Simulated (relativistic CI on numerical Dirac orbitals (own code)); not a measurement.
# Electric-dipole lines of Cn⁵³⁺

These numbers are calculated, not measured: Dirac-Coulomb-Breit CI, KLI orbitals optimised for each configuration, a model potential for QED, unscaled Slater integrals (own radial code, finite nucleus).

Configurations in the expansion (outside the closed core [Ar] 3d10): 4s2 4p6 4d10 4f13, 4s2 4p6 4d9 4f14, 4s2 4p6 4d10 4f12 5s, 4s2 4p6 4d10 4f11 5s2, 4s2 4p6 4d10 4f12 5p, 4s2 4p5 4d10 4f14, 4s2 4p6 4d10 4f11 5s 5p, 4s2 4p6 4d9 4f13 5s, 4s2 4p6 4d10 4f12 5d, 4s2 4p6 4d9 4f12 5s2, 4s2 4p6 4d10 4f11 5s 5d, 4s2 4p6 4d10 4f11 5p2, 4s2 4p6 4d8 4f14 5s, 4s 4p6 4d10 4f14, 4s2 4p6 4d10 4f12 5f, 4s2 4p6 4d9 4f13 5p, 4s2 4p6 4d9 4f12 5s 5p, 4s2 4p6 4d10 4f11 5p 5d, 4s2 4p6 4d8 4f14 5p, 4s2 4p6 4d10 4f12 6s, 4s2 4p6 4d8 4f13 5s2, 4s2 4p6 4d10 4f12 5g, 4s2 4p6 4d9 4f12 5p2, 4s2 4p6 4d10 4f11 5d2, 4s2 4p5 4d10 4f12 5s2, 4s2 4p6 4d9 4f13 5d, 4s2 4p6 4d8 4f14 5d, 4s2 4p6 4d10 4f12 6p, 4s2 4p5 4d9 4f14 5s, 4s2 4p5 4d10 4f13 5s, 4s2 4p6 4d10 4f12 6d, 4s2 4p6 4d10 4f12 7s, 4s2 4p6 4d9 4f13 6s, 4p6 4d10 4f14 5s. Levels of other configurations are missing.

```tsv
λ vac (nm)	Lower	Upper	A (s⁻¹)	log gf	S velocity/length
2.0085	4s2 4p6 4d10 4f12 5s 4H_11/2 [10]	4s2 4p6 4d9 4f13 5s 4G°_9/2 [377]	5.85e+12	0.55	0.91
2.0088	4s2 4p6 4d10 4f13 2F°_5/2 [2]	4s2 4p6 4d9 4f14 2D_3/2 [52]	6.85e+12	0.22	0.76
2.3064	4s2 4p6 4d10 4f12 5p 4G°_11/2 [28]	4s2 4p6 4d9 4f13 5p 4F_9/2 [367]	9.40e+12	0.88	0.91
2.3104	4s2 4p6 4d10 4f12 5s 2H_11/2 [4]	4s2 4p6 4d9 4f13 5s 2G°_9/2 [143]	8.00e+12	0.81	0.90
2.3115	4s2 4p6 4d10 4f12 5p 2I°_13/2 [29]	4s2 4p6 4d9 4f13 5p 2H_11/2 [369]	7.34e+12	0.85	0.90
2.3137	4s2 4p6 4d10 4f12 5s 4H_13/2 [3]	4s2 4p6 4d9 4f13 5s 4G°_11/2 [140]	7.72e+12	0.87	0.90
2.3184	4s2 4p6 4d10 4f12 5s 2F_7/2 [6]	4s2 4p6 4d9 4f13 5s 2D°_5/2 [142]	5.78e+12	0.45	0.92
2.3196	4s2 4p6 4d10 4f12 5s 4F_9/2 [5]	4s2 4p6 4d9 4f13 5s 4D°_7/2 [141]	5.11e+12	0.52	0.92
2.3554	4s2 4p6 4d10 4f13 2F°_7/2 [1]	4s2 4p6 4d9 4f14 2D_5/2 [26]	4.23e+12	0.32	0.73
2.4091	4s2 4p6 4d10 4f12 5s 4F_9/2 [5]	4s2 4p6 4d9 4f13 5s 4F°_9/2 [124]	3.26e+12	0.45	0.98
2.6891	4s2 4p6 4d10 4f12 5p 4I°_11/2 [35]	4s2 4p6 4d10 4f12 5d 4K_13/2 [266]	5.85e+12	0.95	1.04
2.6919	4s2 4p6 4d10 4f12 5p 2I°_13/2 [29]	4s2 4p6 4d10 4f12 5d 2K_15/2 [187]	5.90e+12	1.01	1.04
2.6973	4s2 4p6 4d10 4f12 5p 2K°_13/2 [43]	4s2 4p6 4d10 4f12 5d 2L_15/2 [285]	5.83e+12	1.01	1.05
3.0299	4s2 4p6 4d10 4f12 5s 2I_13/2 [18]	4s2 4p6 4d10 4f12 5p 2I°_13/2 [91]	2.51e+12	0.69	0.97
3.0384	4s2 4p6 4d10 4f12 5s 4H_13/2 [3]	4s2 4p6 4d10 4f12 5p 4H°_13/2 [58]	2.36e+12	0.66	0.97
3.0402	4s2 4p6 4d10 4f12 5s 2H_11/2 [4]	4s2 4p6 4d10 4f12 5p 4G°_11/2 [60]	1.22e+12	0.31	0.96
3.0414	4s2 4p6 4d10 4f12 5s 4F_9/2 [5]	4s2 4p6 4d10 4f12 5p 4G°_11/2 [60]	2.23e+12	0.57	1.02
3.0447	4s2 4p6 4d10 4f12 5s 2D_5/2 [7]	4s2 4p6 4d10 4f12 5p 2F°_7/2 [63]	3.48e+12	0.59	1.00
3.0554	4s2 4p6 4d10 4f12 5s 2H_11/2 [4]	4s2 4p6 4d10 4f12 5p 4H°_13/2 [58]	1.48e+12	0.46	1.02
3.0613	4s2 4p6 4d10 4f12 5s 4F_9/2 [5]	4s2 4p6 4d10 4f12 5p 2G°_9/2 [56]	1.94e+12	0.44	0.97
3.0631	4s2 4p6 4d10 4f12 5s 2G_9/2 [13]	4s2 4p6 4d10 4f12 5p 2I°_11/2 [73]	2.99e+12	0.70	1.02
3.0657	4s2 4p6 4d10 4f12 5s 2F_7/2 [6]	4s2 4p6 4d10 4f12 5p 2D°_5/2 [59]	3.27e+12	0.44	0.94
3.0692	4s2 4p6 4d10 4f12 5s 2H_9/2 [23]	4s2 4p6 4d10 4f12 5p 2I°_11/2 [99]	3.87e+12	0.82	1.03
3.0700	4s2 4p6 4d10 4f12 5s 2F_7/2 [6]	4s2 4p6 4d10 4f12 5p 2F°_7/2 [57]	2.33e+12	0.42	0.97
3.0701	4s2 4p6 4d10 4f12 5s 4H_13/2 [3]	4s2 4p6 4d10 4f12 5p 4I°_15/2 [53]	3.87e+12	0.94	1.04
3.0706	4s2 4p6 4d10 4f12 5s 4H_11/2 [10]	4s2 4p6 4d10 4f12 5p 4I°_13/2 [68]	3.86e+12	0.88	1.03
3.0771	4s2 4p6 4d10 4f12 5s 2H_11/2 [4]	4s2 4p6 4d10 4f12 5p 4G°_11/2 [55]	1.50e+12	0.41	0.97
3.0784	4s2 4p6 4d10 4f12 5s 4F_9/2 [5]	4s2 4p6 4d10 4f12 5p 4G°_11/2 [55]	1.67e+12	0.45	1.02
3.0809	4s2 4p6 4d10 4f12 5s 2H_11/2 [4]	4s2 4p6 4d10 4f12 5p 2G°_9/2 [54]	3.04e+12	0.64	0.92
3.0809	4s2 4p6 4d10 4f12 5s 2I_13/2 [18]	4s2 4p6 4d10 4f12 5p 2K°_15/2 [84]	3.84e+12	0.94	1.05
```

Terms are leading LS components. Brackets give the number of a level in order of energy, since labels repeat. The list gives strong lines, with weight on those to low levels, among the lowest 400 of 9997 levels, so that lines to higher ones, which can be the strongest, are missing. Levels whose partners in the same complex of configurations lie outside the list can be far off, and so can their lines. Rates are taken at the computed energies, electric ones in the length gauge. A velocity-to-length ratio far from 1 marks an uncertain rate.

At this charge energies of transitions that change n are usually good to better than 1 %, and those within a shell (Δn = 0) to a few per cent.

Question: From the table, what is the radiative lifetime of 4s2 4p6 4d10 4f12 5p 4H°_13/2?

Answer: The listed rates from this level add up to about 3.84e+12 s⁻¹, 100 % of its decay; with all channels τ = 2.60e-13 s.

LS names give the leading component of a level, which can be under half, so a name can repeat, a term be missing and a line seem to break the LS rules.

The calculation behind this took 19 s of wall time on one thread (processor not recorded).
